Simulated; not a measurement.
B II, configuration 2s2 3d2 (not the ground configuration).

All-electron calculation, scalar-relativistic Kohn-Sham, RPBE, spin-polarised, spherical densities, finite nucleus; open shells are filled with parallel spins first; Fermi nuclear charge, rms radius 2.406 fm. Program: a radial shooting solver on a logarithmic mesh with Libxc functionals.

Energy parts (hartree):
part                     energy
total                  -6.53043
kinetic                 6.47823
electron-nucleus      -15.07648
Hartree                 3.27782
exchange-correlation   -1.21000

Orbitals (lengths in bohr, moments of r in powers of bohr):
orbital,occ.,eigenvalue (hartree),<r^4>,<r>
2s up,1,-1.57831,6.437,1.282
2s down,1,-1.55422,6.158,1.269
3d up,2,-0.22873,389.0,3.521

The highest occupied level is 3d up at -6.224 eV. The electron density at the nucleus is 8.771 e/bohr^3 (large components only). Spin moment in Bohr magnetons: 2. Summed over all electrons, <r^2> = 33.16 bohr^2, which gives a Langevin (diamagnetic) susceptibility term of -26.3 x 10^-6 cm^3/mol.

Empty levels of this run are not shown, since the potential may be unsettled where no density lies.

Run time: the run behind this needed 0.41 s (wall time) on one thread (processor not recorded).
